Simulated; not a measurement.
A set of 12 reactions (isomerisation), with CCSD(T)/CBS values in kJ/mol:

```csv
reaction,ΔE
`F[C@H]1[C@H](F)[C@H]1F` → `FC1CC1(F)F`,-38.5
`CC1OC[SiH2]1` → `C1C[SiH2]CO1`,-78.2
`C/C(F)=C(\F)C(F)(F)F` → `F/C(=C/C(F)F)C(F)F`,20.2
`CC=C(C)C` → `C1CCCC1`,-44.0
`FC1OC[SiH2]1` → `F[C@H]1O[C@H]1[SiH3]`,17.1
`CC1CCCS1` → `SC1CCCC1`,18.8
`CC=C(C)C` → `CC1CCC1`,33.4
`F[SiH]1NCO1` → `O/C(F)=N/[SiH3]`,261.9
`C=C1N[SiH2]1` → `C#C[SiH2]N`,-109.0
`FC[SiH2][ZnH]` → `[F][Zn][CH2][SiH3]`,-185.7
`[CH2]1[CH2][GeH2]1` → `C[CH2][GeH]`,-10.5
`[AlH2][B]1CC1` → `B[C](=C)[AlH2]`,-50.3
```

Gas-phase electronic energies from the program, PBE0-D4/def2-TZVP geometries. CCSD(T)/CBS adds triple-zeta CCSD(T) − MP2 to the extrapolated MP2 energy (def2 sets, frozen cores). Double bonds are as drawn, so ΔE can hold a change between cis and trans. DFT in def2-TZVPP. B3LYP here is the variant with VWN-RPA as its local correlation; programs differ in this. For Ge outer-core shells are correlated without core-valence functions, which leaves a few kJ/mol of doubt a bond. Scalar relativity is left out up to krypton. One conformer a species, not always the lowest.

(1) Give the mean, mean absolute and largest difference (level minus CCSD(T)/CBS, kJ/mol) for: r2SCAN-D4, B3LYP-D4, ωB97M-V, B2PLYP, PBE, r2SCAN, PBE0, HF/def2-TZVPP, MP2/def2-TZVPP, CCSD/def2-TZVPP, CCSD(T)/def2-TZVPP, HF/def2-QZVPP, MP2/def2-QZVPP, SCS-MP2/def2-QZVPP. (Estimate.)

The largest T1 diagnostic in the set is 0.015, for `[F][Zn][CH2][SiH3]` (customary mark 0.02).

CCSD(T)/CBS is a level of theory with its own doubt, and the functionals carry their triple-zeta basis error, so these figures describe this set and don't rank the functionals.

Results:

(1) The program gave:
| level | mean | mean absolute | largest |
| --- | --- | --- | --- |
| r2SCAN-D4 | 5.2 | 11.5 | 30.9 |
| B3LYP-D4 | 1.6 | 11.0 | -30.3 |
| ωB97M-V | 1.0 | 7.0 | 19.5 |
| B2PLYP | 0.2 | 5.7 | -19.1 |
| PBE | 6.8 | 14.5 | 45.7 |
| r2SCAN | 5.3 | 11.6 | 30.7 |
| PBE0 | 5.1 | 12.1 | 38.0 |
| HF/def2-TZVPP | -7.2 | 14.1 | -33.1 |
| MP2/def2-TZVPP | -1.7 | 5.4 | 18.1 |
| CCSD/def2-TZVPP | -1.8 | 3.4 | 8.8 |
| CCSD(T)/def2-TZVPP | -0.9 | 3.2 | -11.2 |
| HF/def2-QZVPP | -7.3 | 13.3 | -33.4 |
| MP2/def2-QZVPP | -1.2 | 6.0 | -18.6 |
| SCS-MP2/def2-QZVPP | -2.8 | 4.1 | -10.3 |

Wall times of runs on species here (9 to 16 atoms): PBE0-D4/def2-TZVPP single point (23 runs), 0.75 to 9.6 s each on 2 to 4 threads, plus one NVIDIA H100 GPU for 4 of the runs; B97M-V/def2-TZVPP single point (18 runs), 1.9 to 20 s each on 2 to 4 threads, plus one NVIDIA H100 GPU for 4 of the runs; PBE0-D4/def2-TZVP relaxation (23 runs), 7 s to 2.5 min each on 2 to 4 threads, plus one NVIDIA H100 GPU for 4 of the runs; PBE0-D4/def2-TZVP vibrational analysis (18 runs), 28 s to 4.8 min each on 2 to 4 threads, plus one NVIDIA H100 GPU for 4 of the runs. They ran on various AMD EPYC, Arm Neoverse and Intel Xeon processors (where recorded). Some hosts and some GPUs were shared, and the program was a development build.
